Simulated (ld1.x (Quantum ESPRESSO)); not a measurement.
**Pseudopotential generation for Pt: PAW, LDA (PZ), scalar-relativistic.**

platinum (Pt), PAW, made with ld1.x (Quantum ESPRESSO) 7.5 (LDA (PZ), scalar-relativistic). Core [Xe] 4f14, reference 5d9 6s0.75 6p0.25. Waves: 6s (bound): rcut 1.50, rcutus 1.75 bohr; 6s channel at -0.05 Ry: rcut 1.50, rcutus 1.75 bohr; 6p (bound): rcut 2.35, rcutus 2.90 bohr; 6p channel at 1.45 Ry: rcut 2.35, rcutus 2.90 bohr; 5d (bound): rcut 1.00, rcutus 1.40 bohr; 5d channel at 0.8 Ry: rcut 1.00, rcutus 1.40 bohr. Local part: all-electron potential smoothed inside 2.00 bohr (lloc = -1). Core correction: a·sin(br)/r model core, default radius (ld1.x builds one for every PAW set, though the input has nlcc=.false.). Augmentation charge: PSQ, inside the norm-conserving radii.

All-electron outer shells of the reference configuration (LDA (PZ), scalar-relativistic, ld1.x):

| shell | level (eV) | outermost node (bohr) | outermost maximum (bohr) |
| --- | --- | --- | --- |
| 4f | -71.05 | – | 0.38 |
| 5p | -56.84 | 0.53 | 0.98 |
| 5d | -6.90 | 0.57 | 1.26 |
| 6s | -6.38 | 1.14 | 2.35 |
| 6p | -1.30 | 1.36 | 3.55 |

Question: Does the generator finish with these settings?

Answer: No. ld1.x (Quantum ESPRESSO) 7.5 stopped with "run_pseudo: Errors in PS-KS equation": the pseudo-atom solver did not find the valence states with the expected number of nodes, which is the usual sign of a ghost state. Before that it printed "Warning: n=1, l=0 expected 0 nodes, found 1".

Run time: the run behind this lasted 1.5 s of wall time on one thread (processor not recorded).
